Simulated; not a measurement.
Reactions of C2H7BO2Si (`CBOC1O[SiH2]1`).

Computed with an electronic-structure code on PBE0-D4/def2-TZVP structures; ΔE is electronic, products minus reactants. CCSD(T)/CBS is the MP2 limit (def2-TZVPP, def2-QZVPP) plus CCSD(T) − MP2 in def2-TZVPP, frozen cores. This one scheme is used for every species, atoms too. Open shells (•) are unrestricted, without spin–orbit coupling. Spin–orbit coupling would lower the free atoms: a little for B, C, O, Si. One conformer a species, not always the lowest.

Problem. Order these by ΔE at CCSD(T)/CBS, lowest first. (An estimate is asked.)
A. `CBOC1O[SiH2]1` → `CB(O)[SiH]1CO1`
B. `CBOC1O[SiH2]1` → B• + 2 C• + 7 H• + 2 O• + Si•
C. `CBOC1O[SiH2]1` + NH₃ → `NC1O[SiH2]1` + `CBO`
D. `CBOC1O[SiH2]1` → `B/C(O)=C(/O)[SiH3]`

Solution. A (-11.1 kcal/mol), C (-4.6 kcal/mol), D (+41.1 kcal/mol), B (+1199.2 kcal/mol).

Largest T1 diagnostic: 0.015, for `CB(O)[SiH]1CO1`.

Wall-clock times of runs on species here: CCSD(T)/def2-TZVPP single point (6 runs), 1.6 s to 19 min each. They ran on 2 to 4 threads of various AMD EPYC, Arm Neoverse and Intel Xeon processors (where recorded). Some shared hosts; development build.
